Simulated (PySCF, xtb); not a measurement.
C₄H₆BF, SMILES FB1C=CCC1. Other conformers were not sampled.

Harmonic wavenumbers (cm⁻¹) from GFN2-xTB run with xtb 6.7.1 at its own minimum, in rising order: 100, 227, 330, 420, 512, 709, 727, 736, 788, 921, 935, 964, 1048, 1094, 1117, 1121, 1168, 1205, 1275, 1291, 1362, 1440, 1464, 1610, 2947, 2974, 2985, 3007, 3066, 3104.

Task: What does PySCF 2.14.0 with PBE-D3(BJ)/def2-SVP give at its own minimum? (Estimate from the structure and the level; the computed values follow.)

Result: 97, 243, 356, 425, 514, 695, 717, 746, 766, 893, 895, 982, 989, 1050, 1076, 1079, 1165, 1174, 1275, 1294, 1343, 1382, 1399, 1577, 2958, 2990, 2991, 3033, 3074, 3134. Paired by order, the mean absolute difference is 23 cm⁻¹ and the zero-point energies are 58.1 and 57.6 kcal/mol.
